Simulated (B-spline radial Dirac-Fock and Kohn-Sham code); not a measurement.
# X-ray lines that fill the 2s vacancy in Ra²⁺

System: Ra²⁺, configuration 1s2 2s2 2p6 3s2 3p6 3d10 4s2 4p6 4d10 4f14 5s2 5p6 5d10 6s2 6p6.

Level of theory: independent-particle rates on relativistic LDA orbitals of the hole state (multipoles up to L = 3, Coulomb Auger matrix elements, transition energies from Dirac-Fock); a radial B-spline solver.

| line | multipole | energy (eV) | width (meV) | share (%) |
| --- | --- | --- | --- | --- |
| L1-L2 | E1 | 754.7 | 0.267 | 0.0136 |
| L1-L3 | E1 | 3794.1 | 85.2 | 4.35 |
| Lβ4 | E1 | 14748.6 | 671 | 34.3 |
| Lβ3 | E1 | 15446.9 | 648 | 33.1 |
| L1-M4 | E2 | 15988.2 | 28.3 | 1.45 |
| L1-M5 | E2 | 16130.9 | 42.2 | 2.16 |
| Lγ2 | E1 | 18174.4 | 177 | 9.07 |
| Lγ3 | E1 | 18353.6 | 192 | 9.81 |
| L1-N4 | E2 | 18597.2 | 4.51 | 0.231 |
| L1-N5 | E2 | 18630.5 | 7.22 | 0.369 |
| L1-O2 | E1 | 19039.6 | 40.7 | 2.08 |
| Lγ4 | E1 | 19078.6 | 44.4 | 2.27 |
| L1-O4 | E2 | 19166.3 | 0.741 | 0.0379 |
| L1-O5 | E2 | 19171.9 | 1.19 | 0.0610 |
| L1-P2 | E1 | 19222.2 | 6.91 | 0.353 |
| L1-P3 | E1 | 19228.4 | 7.31 | 0.374 |

The listed lines hold 100.0 % of the radiative rate. The radiative width is 1.96 eV in the length form and 1.97 eV in the velocity form; the two differ because the transition energies are not eigenvalue differences of the potential that gave the orbitals.

Values without a named source are computed, but for edge energies of neutral atoms, which are taken from tables.
